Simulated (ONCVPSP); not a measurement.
# Configuration tests for potassium (ONCV)

* Element: potassium (K)
* Generator: ONCVPSP 4.0.1
* Type: optimised norm-conserving Vanderbilt (ONCV)
* Functional: LDA (Perdew-Wang 92)
* Relativity: scalar-relativistic
* Frozen core: [Ne]
* Valence charge: 9
* Reference configuration: 3s2 3p6 4s0.5 4p0.5
* Partial waves: 3s+4s: rc 1.95 bohr, ncon 3, nbas 7, qcut 5 1/bohr, 2 projectors; 3p+4p: rc 2.35 bohr, ncon 4, nbas 9, qcut 4.6 1/bohr, 2 projectors; d scattering state at 0.33 Ha: rc 2.20 bohr, ncon 3, nbas 6, qcut 3.7 1/bohr, 2 projectors, debl 0.3 Ha
* Local potential: polynomial inside 1.30 bohr (lpopt 5, dvloc0 4 Ha)
* Core correction: Teter function, fcfact 2, rcfact 1.55

Energies are relative to the spin-unpolarised reference configuration 3s2 3p6 4s0.5 4p0.5; without spin polarisation the order of configurations can differ from experiment.

| valence configuration | charge | ΔE all-electron (eV) | error AE − PS (meV) |
| --- | --- | --- | --- |
| 3s2 3p6 4s1 4p0 | 0 | -0.802 | 0.0 |
| 3s2 3p6 4s0 4p0 | +1 | 3.602 | -0.1 |
| 3s2 3p6 4s0.5 4p0 | +0.5 | 0.907 | 0.0 |
| 3s1 3p6 4s1 4p0 | +1 | 41.034 | -200 |

Levels in the configuration 3s2 3p6 4s1 4p0:

```
level  all-electron (eV)  pseudo (eV)
   3s            -35.182      -35.176
   3p            -18.839      -18.837
   4s             -2.428       -2.428
```

Timing: the ONCVPSP run behind this took 4.4 s of wall time on one thread (processor not recorded).
